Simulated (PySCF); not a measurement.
**Orbital picture of KAt⁺**

M06-L at R = 3.728 Å; basis K def2-SVP, At def2-SVP with ECP60; scalar-relativistic core potentials; PySCF 2.14. State: ²Π (doublet), unpaired electrons π ↑. Only the outer orbitals are listed, counted within each symmetry, core potentials removing the inner ones.

```json
{"spin": "α", "orbital": "7σ", "occ.": "1", "ε (eV)": "-42.45", "on K (%)": "100", "main shells (%)": "100 K s"}
{"spin": "α", "orbital": "4π", "occ.": "1", "ε (eV)": "-25.17", "on K (%)": "100", "main shells (%)": "100 K p"}
{"spin": "α", "orbital": "4π", "occ.": "1", "ε (eV)": "-25.17", "on K (%)": "100", "main shells (%)": "100 K p"}
{"spin": "α", "orbital": "8σ", "occ.": "1", "ε (eV)": "-25.14", "on K (%)": "100", "main shells (%)": "100 K p"}
{"spin": "α", "orbital": "9σ", "occ.": "1", "ε (eV)": "-23.63", "on K (%)": "1", "main shells (%)": "99 At s"}
{"spin": "α", "orbital": "5π", "occ.": "1", "ε (eV)": "-11.35", "on K (%)": "0", "main shells (%)": "100 At p"}
{"spin": "α", "orbital": "10σ", "occ.": "1", "ε (eV)": "-10.72", "on K (%)": "4", "main shells (%)": "96 At p"}
{"spin": "α", "orbital": "5π", "occ.": "1", "ε (eV)": "-10.36", "on K (%)": "1", "main shells (%)": "99 At p"}
{"spin": "α", "orbital": "11σ", "occ.": "0", "ε (eV)": "-5.04", "on K (%)": "99", "main shells (%)": "98 K s"}
{"spin": "α", "orbital": "6π", "occ.": "0", "ε (eV)": "-3.48", "on K (%)": "99", "main shells (%)": "99 K p"}
{"spin": "α", "orbital": "6π", "occ.": "0", "ε (eV)": "-3.42", "on K (%)": "99", "main shells (%)": "99 K p"}
{"spin": "β", "orbital": "7σ", "occ.": "1", "ε (eV)": "-42.45", "on K (%)": "100", "main shells (%)": "100 K s"}
{"spin": "β", "orbital": "4π", "occ.": "1", "ε (eV)": "-25.17", "on K (%)": "100", "main shells (%)": "100 K p"}
{"spin": "β", "orbital": "4π", "occ.": "1", "ε (eV)": "-25.17", "on K (%)": "100", "main shells (%)": "100 K p"}
{"spin": "β", "orbital": "8σ", "occ.": "1", "ε (eV)": "-25.14", "on K (%)": "100", "main shells (%)": "100 K p"}
{"spin": "β", "orbital": "9σ", "occ.": "1", "ε (eV)": "-23.02", "on K (%)": "1", "main shells (%)": "99 At s"}
{"spin": "β", "orbital": "10σ", "occ.": "1", "ε (eV)": "-10.46", "on K (%)": "5", "main shells (%)": "95 At p"}
{"spin": "β", "orbital": "5π", "occ.": "1", "ε (eV)": "-10.08", "on K (%)": "1", "main shells (%)": "99 At p"}
{"spin": "β", "orbital": "5π", "occ.": "0", "ε (eV)": "-10.17", "on K (%)": "1", "main shells (%)": "99 At p"}
{"spin": "β", "orbital": "11σ", "occ.": "0", "ε (eV)": "-5.14", "on K (%)": "98", "main shells (%)": "97 K s"}
{"spin": "β", "orbital": "6π", "occ.": "0", "ε (eV)": "-3.52", "on K (%)": "99", "main shells (%)": "99 K p"}
```

Task: Which are the highest filled and the lowest empty level, where do they sit, and how wide is the gap?

Result: Highest filled β 5π at -10.08 eV (in %: 99 At p); lowest empty β 5π at -10.17 eV (in %: 99 At p); the gap at M06-L is -0.09 eV. Both belong to one degenerate shell, split only by its one-sided filling, so this is no excitation gap.

```
bond order (Mayer)                                                                                                 : 0.21
⟨S²⟩                                                                                                               : 0.751
charge on K (Mulliken, basis-dependent)                                                                            : 0.89
charge on K (Löwdin, basis-dependent)                                                                              : 0.75
dipole moment (positive dipole points towards At; it is taken about the centre of mass and depends on that origin) : -13.24 D
```

Spin–orbit coupling is left out, which matters for elements this heavy, above all for dissociation energies. Counting both spins, an empty level lies below a filled one in this solution, because spin and occupation are held. The state was picked by a PBE0 search and need not be the measured ground state.
